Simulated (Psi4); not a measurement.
Here is a job for Psi4.
```
memory 2 GB

molecule mol {
0 1
F    -0.000000   -0.000000   -0.701582
F     0.000000    0.000000    0.701582
}

set {
  basis 6-31g**
  reference rhf
  freeze_core true
}

energy('mp2')
print_variables()
```

Problem. What does this run give for the total energy, nuclear repulsion energy?

Solution. 
```yaml
total_energy: -199.034904 Ha
nuclear_repulsion_energy: 30.5476 Eh
```
